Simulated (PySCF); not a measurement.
Compound: C4H3Cl3FO (doublet state).
Structure used (GFN2-xTB), in Å, numbered top down from 1:
```
atom  x, y, z in Å
O1    -0.466   -0.574    2.466
C2    -0.820   -0.690    1.346
C3    -0.191   -0.474    0.016
C4    -1.064    0.510   -0.788
F5    -2.249   -0.089   -1.096
C6     1.272    0.005    0.103
Cl7    2.239   -1.158    1.031
Cl8    1.366    1.595    0.880
Cl9    1.988    0.131   -1.538
H10   -0.208   -1.438   -0.508
H11   -0.575    0.772   -1.731
H12   -1.291    1.410   -0.209
```

The hyperfine couplings belong to this conformer and change with its torsions.

The species is `O=[C][C@@H](CF)C(Cl)(Cl)Cl` [radical].

Method: UKS B3LYP, pcH-1 on C Cl F H O, non-relativistic, mean-field spin-orbit, GIAO in PySCF 2.14.0. One conformer (not necessarily the lowest) at the GFN2-xTB geometry, without solvent, vibrations or thermal averaging. Couplings are sensitive to structure, and on GFN2-xTB geometries they can be far from those on DFT ones. The SCF solution wasn't tested for stability.

Principal values of hyperfine tensors in MHz (contact, dipolar and spin–orbit terms together), for some of the nuclei:

```csv
atom,isotope,A1,A2,A3
C2,13C,327.07,331.23,476.68
C3,13C,126.22,127.35,163.07
C6,13C,64.30,65.29,77.46
O1,17O,-149.86,13.86,20.56
F5,19F,5.85,7.76,28.55
H10,1H,-13.63,-10.06,8.65
H11,1H,-3.24,-2.53,2.17
Cl7,35Cl,-1.02,-0.25,0.17
```

Q: Give the isotropic coupling of each nucleus in MHz and in mT (g = 2.0005), and the anisotropic part.

A: a_iso is a third of the trace, T = A − a_iso, and a(mT) = a(MHz)/(g × 13.996). The tensors hold a spin–orbit part: the run splits a_iso into a_FC + a_SO, and T includes its anisotropic share.

```tsv
atom	a_iso (MHz)	a_FC	a_SO	a_iso (mT)	T1	T2	T3
C2	378.33	378.76	-0.43	13.512	-51.25	-47.10	98.35
C3	138.88	138.92	-0.04	4.960	-12.66	-11.53	24.19
C6	69.02	69.00	0.02	2.465	-4.72	-3.73	8.45
O1	-38.48	-38.86	0.38	-1.374	-111.38	52.34	59.04
F5	14.06	14.07	-0.02	0.502	-8.20	-6.29	14.50
H10	-5.01	-5.00	-0.01	-0.179	-8.62	-5.05	13.66
H11	-1.20	-1.20	0.00	-0.043	-2.04	-1.33	3.37
Cl7	-0.37	-0.36	0.00	-0.013	-0.66	0.12	0.54
```

Q: What spin density at the nucleus of O1 lies behind its contact coupling (g_N = -0.75752)?

A: a_FC = (2μ0/3) gₑ μB g_N μN ρ(0)/(2S·h) = 800.24 MHz × g_N × ρ(0)/(2S), with ρ in bohr⁻³. With a_FC = -38.86 MHz and 2S = 1, ρ(0) = 0.0641 bohr⁻³. The nuclear moment is negative, so coupling and spin density have opposite signs.

Q: Cl9 (35Cl, g_N = 0.54792) isn't in the table. Its spin density at the nucleus is 0.0244 bohr⁻³. What is its contact coupling?

A: By the same relation, a_FC = 10.70 MHz. The spin–orbit term adds +0.11 MHz. Its full tensor has the principal values 4.45, 5.05, 22.95 MHz.

Q: Name the largest traceless tensor T of the table and describe it.

A: O1: -111.4, 52.3, 59.0 MHz (the dipolar term alone has -111.0, 51.6, 59.4), nearly axial, close to the ratio +1:+1:−2.

Q: In a single crystal, with the field along each principal axis of the tensor of C2 in turn, what first-order splitting does this nucleus give (isotropic g, quadrupole terms neglected)?

A: 2 lines (I = 1/2), spaced by |A_i|/(g × 13.996): 11.68, 11.83, 17.02 mT along the axes of A1, A2 and A3.

On one thread, Arm Neoverse V2 (aarch64), no GPU, shared host with 192 logical CPUs at a one-minute load of 41, this took 2.1 min wall (with the writing of density and orbital grids) and 1.1 GiB of memory at its peak.
